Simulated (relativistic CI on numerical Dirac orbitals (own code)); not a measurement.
# Inner-shell lines of Rn⁵⁷⁺

Calculated at this level of theory: Dirac-Coulomb-Breit CI, orbitals from a KLI potential per configuration, model QED (radiative potential, 1s self-energy scaled to tabulated hydrogen-like ionisation energies), valence Slater integrals scaled by 0.9 (own radial code, finite nucleus).

Configuration list (outside the closed core [Ar]): 3d¹⁰4s, 3d⁹4s4p, 3d⁹4s4f, 3d⁹4s5p, 3d⁹4p², 3d¹⁰4p, 3d⁹4p4f. Levels of other configurations are missing.

The table holds the strongest lines. The upper levels have an inner-shell vacancy. Auger decay, open to those above the ionisation limit, is not computed, and radiative decays to configurations outside the model are missing too. Absolute energies can be off by a few tenths of a per cent, and at this charge the scaling can make term splittings too narrow, so close lines can change order. LS names give the leading component, which can be well under half, for lower levels too. Brackets number the levels in order of energy.

| λ (Å) | Upper | Lower | A (s⁻¹) | gA (s⁻¹) |
| --- | --- | --- | --- | --- |
| 4.87694 | 3d⁹4p² ⁴F5/2 [39] | 3d¹⁰4p ²P°3/2 [3] | 6.95e+12 | 4.17e+13 |
| 4.87691 | 3d⁹4s4p ²P°3/2 [11] | 3d¹⁰4s ²S1/2 [1] | 1.41e+13 | 5.65e+13 |
| 4.87499 | 3d⁹4s4p ⁴D°1/2 [12] | 3d¹⁰4s ²S1/2 [1] | 1.61e+13 | 3.21e+13 |
| 4.86782 | 3d⁹4p² ²D3/2 [21] | 3d¹⁰4p ²P°1/2 [2] | 1.25e+13 | 4.99e+13 |
| 4.86778 | 3d⁹4p² ²P1/2 [41] | 3d¹⁰4p ²P°3/2 [3] | 1.71e+13 | 3.42e+13 |
| 4.86338 | 3d⁹4p² ²F5/2 [42] | 3d¹⁰4p ²P°3/2 [3] | 9.85e+12 | 5.91e+13 |
| 4.86198 | 3d⁹4p² ²D3/2 [43] | 3d¹⁰4p ²P°3/2 [3] | 1.73e+13 | 6.92e+13 |
| 4.72548 | 3d⁹4s4p ²D°3/2 [15] | 3d¹⁰4s ²S1/2 [1] | 9.58e+12 | 3.83e+13 |
| 4.72332 | 3d⁹4s4p ²P°1/2 [17] | 3d¹⁰4s ²S1/2 [1] | 2.26e+13 | 4.51e+13 |
| 4.71369 | 3d⁹4p² ²D3/2 [26] | 3d¹⁰4p ²P°1/2 [2] | 8.31e+12 | 3.32e+13 |
| 4.70515 | 3d⁹4p² ²P3/2 [30] | 3d¹⁰4p ²P°1/2 [2] | 1.46e+13 | 5.85e+13 |
| 4.704 | 3d⁹4p² ²P1/2 [31] | 3d¹⁰4p ²P°1/2 [2] | 2.15e+13 | 4.30e+13 |
| 4.70078 | 3d⁹4p² ²D5/2 [47] | 3d¹⁰4p ²P°3/2 [3] | 2.06e+13 | 1.24e+14 |
| 4.69946 | 3d⁹4p² ²P3/2 [48] | 3d¹⁰4p ²P°3/2 [3] | 1.70e+13 | 6.80e+13 |
| 4.69109 | 3d⁹4s4p ²P°3/2 [19] | 3d¹⁰4s ²S1/2 [1] | 1.32e+13 | 5.27e+13 |
| 3.9895 | 3d⁹4p4f ²P1/2 [115] | 3d¹⁰4p ²P°1/2 [2] | 4.47e+14 | 8.94e+14 |
| 3.98863 | 3d⁹4p4f ²D3/2 [116] | 3d¹⁰4p ²P°1/2 [2] | 4.23e+14 | 1.69e+15 |
| 3.98758 | 3d⁹4p4f ²P3/2 [173] | 3d¹⁰4p ²P°3/2 [3] | 4.31e+14 | 1.73e+15 |
| 3.98727 | 3d⁹4s4f ²P°3/2 [71] | 3d¹⁰4s ²S1/2 [1] | 4.36e+14 | 1.74e+15 |
| 3.98704 | 3d⁹4s4f ²P°1/2 [72] | 3d¹⁰4s ²S1/2 [1] | 4.27e+14 | 8.54e+14 |
| 3.98647 | 3d⁹4p4f ²D5/2 [174] | 3d¹⁰4p ²P°3/2 [3] | 4.25e+14 | 2.55e+15 |
| 3.9832 | 3d⁹4p4f ⁴P1/2 [175] | 3d¹⁰4p ²P°3/2 [3] | 4.42e+14 | 8.84e+14 |
| 3.85711 | 3d⁹4p4f ⁴G5/2 [186] | 3d¹⁰4p ²P°3/2 [3] | 5.97e+12 | 3.58e+13 |
| 3.85423 | 3d⁹4p4f ⁴P5/2 [189] | 3d¹⁰4p ²P°3/2 [3] | 1.18e+13 | 7.10e+13 |
| 3.85202 | 3d⁹4s4f ²P°3/2 [107] | 3d¹⁰4s ²S1/2 [1] | 2.67e+13 | 1.07e+14 |
| 3.84835 | 3d⁹4p4f ⁴D5/2 [195] | 3d¹⁰4p ²P°3/2 [3] | 1.92e+13 | 1.15e+14 |
| 3.83793 | 3d⁹4p4f ²D3/2 [131] | 3d¹⁰4p ²P°1/2 [2] | 7.70e+14 | 3.08e+15 |
| 3.83726 | 3d⁹4p4f ²P3/2 [202] | 3d¹⁰4p ²P°3/2 [3] | 2.00e+14 | 7.98e+14 |
| 3.83548 | 3d⁹4s4f ²P°1/2 [113] | 3d¹⁰4s ²S1/2 [1] | 7.81e+14 | 1.56e+15 |
| 3.8345 | 3d⁹4p4f ²P3/2 [203] | 3d¹⁰4p ²P°3/2 [3] | 5.78e+14 | 2.31e+15 |
| 3.83385 | 3d⁹4p4f ²F5/2 [204] | 3d¹⁰4p ²P°3/2 [3] | 2.29e+13 | 1.38e+14 |
| 3.83367 | 3d⁹4p4f ²P1/2 [132] | 3d¹⁰4p ²P°1/2 [2] | 7.84e+14 | 1.57e+15 |
| 3.8331 | 3d⁹4s4f ²P°3/2 [114] | 3d¹⁰4s ²S1/2 [1] | 7.47e+14 | 2.99e+15 |
| 3.83168 | 3d⁹4p4f ²D5/2 [205] | 3d¹⁰4p ²P°3/2 [3] | 6.96e+14 | 4.18e+15 |
| 3.83157 | 3d⁹4p4f ²S1/2 [206] | 3d¹⁰4p ²P°3/2 [3] | 7.95e+14 | 1.59e+15 |

Run time: the run behind this took 0.33 s of wall time on one thread (processor not recorded).
